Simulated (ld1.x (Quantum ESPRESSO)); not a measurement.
# Logarithmic derivatives: tantalum, PAW

```json
{
 "Element": "tantalum (Ta)",
 "Generator": "ld1.x (Quantum ESPRESSO) 7.5",
 "Type": "PAW",
 "Functional": "revPBE",
 "Relativity": "scalar-relativistic",
 "Frozen core": "[Kr] 4d10 4f14",
 "Valence charge": "13",
 "Reference configuration": "5s2 5p6 5d3 6s0 6p0 (charge +2)",
 "Partial waves": "5s (bound): rcut 1.40, rcutus 1.80 bohr; 6s (bound, empty): rcut 1.40, rcutus 1.80 bohr; 5p (bound): rcut 1.65, rcutus 2.00 bohr; 6p (bound, empty): rcut 1.65, rcutus 2.00 bohr; 5d (bound): rcut 2.60, rcutus 3.10 bohr; 5d channel at 0.8 Ry: rcut 2.60, rcutus 3.10 bohr; 5f channel at 0.4 Ry: rcut 1.85, rcutus 2.35 bohr; 5f channel at 2.1 Ry: rcut 1.85, rcutus 2.35 bohr",
 "Local potential": "all-electron potential smoothed inside 1.74 bohr (lloc = -1)",
 "Core correction": "a·sin(br)/r model core inside 1.60 bohr",
 "Augmentation charge": "PSQ, inside the norm-conserving radii"
}
```

The phase is arctan(r·u′/u) with u = r·R(r), unwrapped; energies in Ry, scanned from -9 to 5 Ry. A pole is an energy at which the radial function vanishes at the test radius. The pseudo phase is shifted by a multiple of π to meet the all-electron one at the reference energy, and phase errors are pseudo minus all-electron; the curves can meet again beyond the range given. Levels narrower than the energy grid can be missing from the lists of poles. Where the grid stepped over a known ghost or core level, its pole and its step of π were put in at the level’s energy.

| channel | radius (bohr) | reference energy (Ry) | poles, all-electron | poles, pseudo | unbroken range about the reference energy with phases within 0.05 rad | phase error 1 Ry above the reference energy (rad) |
| --- | --- | --- | --- | --- | --- | --- |
| s | 3.33 | -1.34 | -0.46, 4.97 | -0.46 | the whole range | +0.000 |
| p | 3.33 | -0.92 | -4.01, 0.63 | -4.01, 0.63 | below 3.0 | +0.000 |
| d | 3.33 | -1.34 | -1.14, 2.61 | -1.14, 2.45 | below 3.2 | -0.004 |
| f | 3.33 | 0.40 | -2.95, 1.40 | 1.40 | -3.0 to 3.2 | -0.000 |

The ghost test of this file was not conclusive. Its overlap operator is not positive definite in a basis up to 400 Ry (lowest eigenvalue p -0.11), so the file is unfit for use: the generalised eigenproblem breaks down once the basis is large enough, and its test numbers describe a broken file.

Phases in the p channel:

```json
{"E (Ry)": "-9.00", "all-electron": "1.462", "pseudo": "1.462"}
{"E (Ry)": "-8.76", "all-electron": "1.460", "pseudo": "1.460"}
{"E (Ry)": "-8.52", "all-electron": "1.458", "pseudo": "1.458"}
{"E (Ry)": "-8.28", "all-electron": "1.456", "pseudo": "1.456"}
{"E (Ry)": "-8.04", "all-electron": "1.454", "pseudo": "1.454"}
{"E (Ry)": "-7.80", "all-electron": "1.452", "pseudo": "1.452"}
{"E (Ry)": "-7.56", "all-electron": "1.450", "pseudo": "1.450"}
{"E (Ry)": "-7.32", "all-electron": "1.447", "pseudo": "1.447"}
{"E (Ry)": "-7.08", "all-electron": "1.445", "pseudo": "1.445"}
{"E (Ry)": "-6.84", "all-electron": "1.442", "pseudo": "1.442"}
{"E (Ry)": "-6.60", "all-electron": "1.439", "pseudo": "1.439"}
{"E (Ry)": "-6.36", "all-electron": "1.436", "pseudo": "1.436"}
{"E (Ry)": "-6.12", "all-electron": "1.432", "pseudo": "1.432"}
{"E (Ry)": "-5.88", "all-electron": "1.428", "pseudo": "1.428"}
{"E (Ry)": "-5.64", "all-electron": "1.424", "pseudo": "1.424"}
{"E (Ry)": "-5.40", "all-electron": "1.419", "pseudo": "1.419"}
{"E (Ry)": "-5.16", "all-electron": "1.414", "pseudo": "1.414"}
{"E (Ry)": "-4.92", "all-electron": "1.408", "pseudo": "1.408"}
{"E (Ry)": "-4.68", "all-electron": "1.400", "pseudo": "1.400"}
{"E (Ry)": "-4.44", "all-electron": "1.390", "pseudo": "1.390"}
{"E (Ry)": "-4.20", "all-electron": "1.366", "pseudo": "1.366"}
{"E (Ry)": "-3.96", "all-electron": "-1.705", "pseudo": "-1.705"}
{"E (Ry)": "-3.72", "all-electron": "-1.751", "pseudo": "-1.751"}
{"E (Ry)": "-3.48", "all-electron": "-1.768", "pseudo": "-1.768"}
{"E (Ry)": "-3.24", "all-electron": "-1.782", "pseudo": "-1.782"}
{"E (Ry)": "-3.00", "all-electron": "-1.798", "pseudo": "-1.798"}
{"E (Ry)": "-2.76", "all-electron": "-1.818", "pseudo": "-1.818"}
{"E (Ry)": "-2.52", "all-electron": "-1.841", "pseudo": "-1.841"}
{"E (Ry)": "-2.28", "all-electron": "-1.872", "pseudo": "-1.872"}
{"E (Ry)": "-2.04", "all-electron": "-1.914", "pseudo": "-1.914"}
{"E (Ry)": "-1.80", "all-electron": "-1.976", "pseudo": "-1.976"}
{"E (Ry)": "-1.56", "all-electron": "-2.076", "pseudo": "-2.076"}
{"E (Ry)": "-1.32", "all-electron": "-2.263", "pseudo": "-2.263"}
{"E (Ry)": "-1.08", "all-electron": "-2.681", "pseudo": "-2.681"}
{"E (Ry)": "-0.84", "all-electron": "-3.502", "pseudo": "-3.502"}
{"E (Ry)": "-0.60", "all-electron": "-4.125", "pseudo": "-4.125"}
{"E (Ry)": "-0.36", "all-electron": "-4.397", "pseudo": "-4.397"}
{"E (Ry)": "-0.12", "all-electron": "-4.531", "pseudo": "-4.531"}
{"E (Ry)": "0.12", "all-electron": "-4.612", "pseudo": "-4.612"}
{"E (Ry)": "0.36", "all-electron": "-4.667", "pseudo": "-4.666"}
{"E (Ry)": "0.60", "all-electron": "-4.708", "pseudo": "-4.708"}
{"E (Ry)": "0.84", "all-electron": "-4.743", "pseudo": "-4.743"}
{"E (Ry)": "1.08", "all-electron": "-4.774", "pseudo": "-4.774"}
{"E (Ry)": "1.32", "all-electron": "-4.805", "pseudo": "-4.804"}
{"E (Ry)": "1.56", "all-electron": "-4.837", "pseudo": "-4.836"}
{"E (Ry)": "1.80", "all-electron": "-4.873", "pseudo": "-4.872"}
{"E (Ry)": "2.04", "all-electron": "-4.919", "pseudo": "-4.917"}
{"E (Ry)": "2.28", "all-electron": "-4.980", "pseudo": "-4.977"}
{"E (Ry)": "2.52", "all-electron": "-5.074", "pseudo": "-5.068"}
{"E (Ry)": "2.76", "all-electron": "-5.242", "pseudo": "-5.228"}
{"E (Ry)": "3.00", "all-electron": "-5.611", "pseudo": "-5.569"}
{"E (Ry)": "3.24", "all-electron": "-6.406", "pseudo": "-6.321"}
{"E (Ry)": "3.48", "all-electron": "-7.107", "pseudo": "-7.056"}
{"E (Ry)": "3.72", "all-electron": "-7.411", "pseudo": "-7.385"}
{"E (Ry)": "3.96", "all-electron": "-7.554", "pseudo": "-7.538"}
{"E (Ry)": "4.20", "all-electron": "-7.636", "pseudo": "-7.625"}
{"E (Ry)": "4.44", "all-electron": "-7.689", "pseudo": "-7.680"}
{"E (Ry)": "4.68", "all-electron": "-7.727", "pseudo": "-7.719"}
{"E (Ry)": "4.92", "all-electron": "-7.755", "pseudo": "-7.749"}
```

The calculation behind this took 3.6 s of wall time on one thread (processor not recorded).
